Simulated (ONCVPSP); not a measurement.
# mendelevium ONCV: all-electron and pseudo phase curves

* Element: mendelevium
* Generator: ONCVPSP 4.0.1
* Type: optimised norm-conserving Vanderbilt (ONCV)
* Functional: BLYP
* Relativity: scalar-relativistic
* Frozen core: [Xe] 4f14 5d10
* Valence charge: 23
* Reference configuration: 5f13 6s2 6p6 7s1 (charge +1)
* Partial waves: 6s+7s: rc 2.25 bohr, ncon 4, nbas 8, qcut 6.8 1/bohr, 2 projectors; 6p: rc 1.75 bohr, ncon 4, nbas 9, qcut 5.5 1/bohr, 1 projector; d scattering state at 0.24 Ha: rc 2.25 bohr, ncon 4, nbas 7, qcut 4.3 1/bohr, 2 projectors, debl 3.7 Ha; 5f: rc 1.35 bohr, ncon 3, nbas 8, qcut 10.3 1/bohr, 2 projectors, debl 3.3 Ha
* Local potential: polynomial inside 0.85 bohr (lpopt 5, dvloc0 0 Ha)
* Core correction: Teter function, fcfact 5.25, rcfact 1.46

In the d channel the program set the typed energies aside and used 0.050, 3.750 Ha.

The phase is arctan(r·R′/R) of the radial function R(r), unwrapped; energies in Ha, scanned from -4 to 5 Ha. A pole is an energy at which the radial function vanishes at the test radius. The pseudo phase is shifted by a multiple of π to meet the all-electron one at the reference energy, and phase errors are pseudo minus all-electron; the curves can meet again beyond the range given. Levels narrower than the energy grid can be missing from the lists of poles. Where the grid stepped over a known ghost or core level, its pole and its step of π were put in at the level’s energy.

| channel | radius (bohr) | reference energy (Ha) | poles, all-electron | poles, pseudo | unbroken range about the reference energy with phases within 0.05 rad | phase error 1 Ha above the reference energy (rad) |
| --- | --- | --- | --- | --- | --- | --- |
| s | 2.28 | -0.36 | -2.42, 2.72 | -2.42, 2.60, 4.79 | below 3.5 | -0.001 |
| p | 1.77 | -1.18 | 0.39 | 0.30 | below 1.4 | -0.006 |
| d | 2.28 | 0.05 | 1.03 | -0.06, 1.03 | above 0.0 | +0.000 |
| f | 1.37 | -0.45 | 0.70 | 0.70 | the whole range | +0.001 |

Note: ghosts flagged at negative energy: s at -561.3 eV, p at -343.3 eV, d at -1.61 eV (the flag in d may be a real empty level of the ion); GHOST(+) flagged for s at 117.7 eV. A true bound ghost makes a file unfit for plane-wave use.

Phases in the f channel:

```json
{"E (Ha)": "-3.98", "all-electron": "1.193", "pseudo": "1.197"}
{"E (Ha)": "-3.74", "all-electron": "1.172", "pseudo": "1.175"}
{"E (Ha)": "-3.50", "all-electron": "1.147", "pseudo": "1.151"}
{"E (Ha)": "-3.26", "all-electron": "1.117", "pseudo": "1.121"}
{"E (Ha)": "-3.02", "all-electron": "1.080", "pseudo": "1.084"}
{"E (Ha)": "-2.78", "all-electron": "1.034", "pseudo": "1.038"}
{"E (Ha)": "-2.54", "all-electron": "0.975", "pseudo": "0.979"}
{"E (Ha)": "-2.30", "all-electron": "0.895", "pseudo": "0.900"}
{"E (Ha)": "-2.06", "all-electron": "0.783", "pseudo": "0.789"}
{"E (Ha)": "-1.82", "all-electron": "0.620", "pseudo": "0.626"}
{"E (Ha)": "-1.58", "all-electron": "0.373", "pseudo": "0.379"}
{"E (Ha)": "-1.34", "all-electron": "0.015", "pseudo": "0.020"}
{"E (Ha)": "-1.10", "all-electron": "-0.412", "pseudo": "-0.410"}
{"E (Ha)": "-0.86", "all-electron": "-0.785", "pseudo": "-0.784"}
{"E (Ha)": "-0.62", "all-electron": "-1.046", "pseudo": "-1.046"}
{"E (Ha)": "-0.38", "all-electron": "-1.221", "pseudo": "-1.221"}
{"E (Ha)": "-0.14", "all-electron": "-1.341", "pseudo": "-1.341"}
{"E (Ha)": "0.10", "all-electron": "-1.428", "pseudo": "-1.427"}
{"E (Ha)": "0.34", "all-electron": "-1.494", "pseudo": "-1.494"}
{"E (Ha)": "0.58", "all-electron": "-1.548", "pseudo": "-1.548"}
{"E (Ha)": "0.82", "all-electron": "-1.593", "pseudo": "-1.593"}
{"E (Ha)": "1.06", "all-electron": "-1.633", "pseudo": "-1.632"}
{"E (Ha)": "1.30", "all-electron": "-1.669", "pseudo": "-1.668"}
{"E (Ha)": "1.54", "all-electron": "-1.702", "pseudo": "-1.702"}
{"E (Ha)": "1.78", "all-electron": "-1.735", "pseudo": "-1.735"}
{"E (Ha)": "2.02", "all-electron": "-1.768", "pseudo": "-1.768"}
{"E (Ha)": "2.26", "all-electron": "-1.803", "pseudo": "-1.802"}
{"E (Ha)": "2.50", "all-electron": "-1.839", "pseudo": "-1.839"}
{"E (Ha)": "2.74", "all-electron": "-1.879", "pseudo": "-1.879"}
{"E (Ha)": "2.98", "all-electron": "-1.923", "pseudo": "-1.923"}
{"E (Ha)": "3.22", "all-electron": "-1.975", "pseudo": "-1.975"}
{"E (Ha)": "3.46", "all-electron": "-2.036", "pseudo": "-2.035"}
{"E (Ha)": "3.70", "all-electron": "-2.110", "pseudo": "-2.108"}
{"E (Ha)": "3.94", "all-electron": "-2.203", "pseudo": "-2.199"}
{"E (Ha)": "4.18", "all-electron": "-2.322", "pseudo": "-2.314"}
{"E (Ha)": "4.42", "all-electron": "-2.476", "pseudo": "-2.461"}
{"E (Ha)": "4.66", "all-electron": "-2.675", "pseudo": "-2.649"}
{"E (Ha)": "4.90", "all-electron": "-2.921", "pseudo": "-2.880"}
```

Cost: the ONCVPSP run behind this took 7.4 s on one thread (processor not recorded).
